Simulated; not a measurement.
Geometry optimisation, DFT LDA, scalar-relativistic, plane waves, PAW.

Input:

```yaml
crystal:
  lattice:
    - [7.67918, 0.0, 0.0]
    - [3.83959, 6.650365, 0.0]
    - [0.0, 0.0, 20.128765]
  atoms:
    - { symbol: H, position: [0.16666666, 0.16666666, 0.04968015] }
    - { symbol: H, position: [0.66666664, 0.16666666, 0.04968015] }
    - { symbol: H, position: [0.16666666, 0.66666663, 0.04968015] }
    - { symbol: H, position: [0.66666664, 0.66666663, 0.04968015] }
    - { symbol: Si, position: [0.16666666, 0.16666666, 0.12420037] }
    - { symbol: Si, position: [0.66666664, 0.16666666, 0.12420037] }
    - { symbol: Si, position: [0.16666666, 0.66666663, 0.12420037] }
    - { symbol: Si, position: [0.66666664, 0.66666663, 0.12420037] }
    - { symbol: Si, position: [-0.16666666, 0.33333332, 0.16313733] }
    - { symbol: Si, position: [0.33333332, 0.33333332, 0.16313733] }
    - { symbol: Si, position: [-0.16666666, 0.83333329, 0.16313733] }
    - { symbol: Si, position: [0.33333332, 0.83333329, 0.16313733] }
    - { symbol: Si, position: [-0.16666666, 0.33333332, 0.27994822] }
    - { symbol: Si, position: [0.33333332, 0.33333332, 0.27994822] }
    - { symbol: Si, position: [-0.16666666, 0.83333329, 0.27994822] }
    - { symbol: Si, position: [0.33333332, 0.83333329, 0.27994822] }
    - { symbol: Si, position: [0.0, 0.0, 0.31888519] }
    - { symbol: Si, position: [0.49999998, 0.0, 0.31888519] }
    - { symbol: Si, position: [0.0, 0.49999997, 0.31888519] }
    - { symbol: Si, position: [0.49999998, 0.49999997, 0.31888519] }
    - { symbol: F, position: [0.49999998, 0.0, 0.40383824] }
    - { symbol: F, position: [0.0, 0.49999997, 0.40383824] }
    - { symbol: F, position: [0.49999998, 0.49999997, 0.40383824] }
    - { symbol: C, position: [0.0, 0.49999997, 0.47040963], spin: 1.0 }
    - { symbol: F, position: [0.0, 0.16666666, 0.38843739] }
    - { symbol: F, position: [-0.17852112, 0.64146824, 0.5023485] }
    - { symbol: F, position: [0.03709287, 0.3214658, 0.5023485] }
    - { symbol: F, position: [0.0, 0.49999997, 0.54642026] }
magnetization:
  spin_polarized: true
basis:
  ecutwfc: 420.0
kpoints:
  mp_grid: { grid: [2, 2, 1] }
hamiltonian:
  xc: lda
  pseudopotentials: { kind: paw, paw: { folder: soft_1 } }
scf:
  occupations: { method: gaussian, width: 0.02 }
  lower_state_search: "off"
relax:
  f_tol: 0.03
  max_steps: 60
  adjacent_minimum: "off"
  constraints: [{ sites: [0, 1, 2, 3, 4, 5, 6, 7] }]
```

Run as:

```bash
$ dft run input.yaml --threads 4 --pin off --max-ram 10240MiB --backend cpu --events-out ev --progress --plain --runs-dir out
```

Task: Where does it end, and by what steps?

Result: The forces met the threshold. The force dipped under the threshold on the way, but the program's further checks kept it going. Limits of this set-up: coarse k mesh, thin slab, slab without dipole correction, no dispersion correction for a molecule that may bind weakly, PAW files made for another functional. After 40 steps the energy has fallen by 15.811 eV; F28 moved furthest, 2.73 Å. The start is strongly strained (largest force component 18 eV/Å), so its close contacts needn't be bonds. Parted: F22–C24.

| step | energy less start (eV) | largest force component (eV/Å) | accepted |
| --- | --- | --- | --- |
| 0 | 0.0000 | 17.999 | yes |
| 2 | -11.7481 | 8.337 | yes |
| 4 | -14.6687 | 3.857 | yes |
| 6 | -15.5861 | 0.810 | yes |
| 8 | -15.7319 | 0.232 | yes |
| 10 | -15.7440 | 0.048 | yes |
| 12 | -15.7489 | 0.116 | yes |
| 14 | -15.7617 | 0.114 | yes |
| 16 | -15.7780 | 0.176 | yes |
| 18 | -15.7927 | 0.198 | yes |
| 20 | -15.7994 | 0.379 | yes |
| 22 | -15.8046 | 0.151 | yes |
| 24 | -15.8068 | 0.226 | yes |
| 26 | -15.8083 | 0.047 | yes |
| 28 | -15.8074 | 0.064 | no |
| 30 | -15.8089 | 0.056 | yes |
| 32 | -15.8011 | 0.534 | no |
| 34 | -15.8095 | 0.029 | yes |
| 36 | -15.8100 | 0.102 | yes |
| 38 | -15.8096 | 0.299 | no |
| 40 | -15.8111 | 0.014 | yes |

```xyz
28
Lattice="7.6792 0.0000 0.0000 3.8396 6.6504 0.0000 0.0000 0.0000 20.1288" Properties=species:S:1:pos:R:3
H 1.920 1.108 1.000
H 5.759 1.108 1.000
H 3.840 4.434 1.000
H 7.679 4.434 1.000
Si 1.920 1.108 2.500
Si 5.759 1.108 2.500
Si 3.840 4.434 2.500
Si 7.679 4.434 2.500
Si 0.000 2.218 3.255
Si 3.840 2.215 3.220
Si 1.919 5.542 3.236
Si 5.760 5.542 3.237
Si 0.002 2.222 5.604
Si 3.842 2.210 5.544
Si 1.921 5.543 5.571
Si 5.760 5.542 5.573
Si 0.001 -0.004 6.314
Si 3.841 0.002 6.301
Si 1.941 3.326 6.302
Si 5.743 3.326 6.305
F 3.842 0.031 7.904
F 2.024 3.330 7.904
F 5.663 3.327 7.908
C 0.087 3.320 10.152
F -0.002 -0.037 7.916
F -0.004 4.412 9.433
F -0.002 2.241 9.412
F -0.805 3.310 11.116
```

The run took 7.3 min on 4 threads of Arm Neoverse V1, with other jobs on the host, peak memory 2.1 GiB.
